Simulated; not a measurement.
Isolated molecules relaxed with PBE0-D4/def2-TZVP; ΔE leaves out vibrations. CBS: MP2 limit from def2 TZ/QZ plus the TZ coupled-cluster correction, frozen cores. DFT in def2-TZVPP. For Se outer-core shells are correlated without core-valence functions, which leaves a few kJ/mol of doubt a bond. Scalar relativity is left out up to krypton. One conformer a species, not always the lowest.

Reaction (formal exchange of groups at the Se–Si bond): `[SeH][SiH]1C[SiH2]1` + `[CH3][AlH][OH]` → `[CH3][Al]([OH])[SeH]` + `C1[SiH2][SiH2]1`

`[SeH][SiH]1C[SiH2]1`:

```xyz
10

Se   -0.094    1.856   -1.949
Si   -0.665    0.064   -0.686
C    -0.037    0.023    1.100
Si    0.983   -1.236    0.109
H    -1.074    2.752   -1.314
H    -2.051   -0.423   -0.888
H    -0.719   -0.374    1.850
H     0.488    0.904    1.462
H     2.407   -0.901   -0.119
H     0.762   -2.665    0.435
```

`[CH3][AlH][OH]`:

Cartesian coordinates in Å:
```
C 0.391 0.929 -0.768
Al -0.366 -0.250 0.575
O -0.002 -1.907 0.463
H -0.397 1.410 -1.357
H 1.048 0.393 -1.457
H 0.968 1.737 -0.306
H -1.302 0.237 1.764
H -0.341 -2.549 1.085
```

`[CH3][Al]([OH])[SeH]`:

Z-matrix (Å, degrees):
```
C
Al 1 1.936
H 1 1.094 2 110.6
H 1 1.093 2 111.7 3 119.3
H 1 1.092 2 111.0 3 -119.4
O 2 1.694 1 119.5 3 97.9
Se 2 2.330 1 120.0 3 -81.7
H 6 0.955 2 124.9 1 -179.1
H 7 1.469 2 92.7 1 178.7
```

`C1[SiH2][SiH2]1`:

Z-matrix (Å, degrees):
```
C
Si 1 1.897
Si 1 1.897 2 72.6
H 1 1.088 2 117.1 3 112.0
H 1 1.088 2 117.1 3 -112.1
H 2 1.482 1 116.2 3 -111.6
H 2 1.482 1 116.2 3 111.6
H 3 1.482 1 116.2 2 111.6
H 3 1.482 1 116.2 2 -111.6
```

| level | ΔE (eV) |
| --- | --- |
| B2PLYP | -0.64 |
| MP2/CBS(def2) | -0.61 |

(1) What does CCSD(T)/CBS give? (Estimate.)

Largest T1 diagnostic among the species: 0.013.

Results:

(1) The calculation gave: -0.63 eV. The listed levels differ from it by -0.01, 0.02 eV.

The D4 term adds +0.03 eV with B3LYP and +0.02 eV with PBE0; it sums over pairs of atoms, weighted by their polarisabilities, and B3LYP, whose exchange is more repulsive, gets the larger term. In def2-TZVPP, CCSD(T) changes the Hartree–Fock value by +0.06 eV (the triples alone add +0.01 eV) and MP2 changes it by +0.08 eV.

B3LYP here is the variant with VWN-RPA as its local correlation; programs differ in this.

CCSD(T)/CBS has its own doubt, a few kJ/mol and more with outer-core shells, so smaller differences from it don't rank the levels.

Wall times of runs on species here (8 to 10 atoms): PBE0-D4/def2-TZVPP single point (4 runs), 3 to 4.2 s each; PBE0-D4/def2-TZVP relaxation (4 runs), 18 to 46 s each; CCSD(T)/def2-TZVPP single point (4 runs), 31 s to 3 min each; PBE0-D4/def2-TZVP vibrational analysis (3 runs), 73 s to 1.9 min each. They ran on 2 to 4 threads of AMD EPYC 7B13 or Arm Neoverse V1 (where recorded). Some hosts were shared, and the program was a development build.
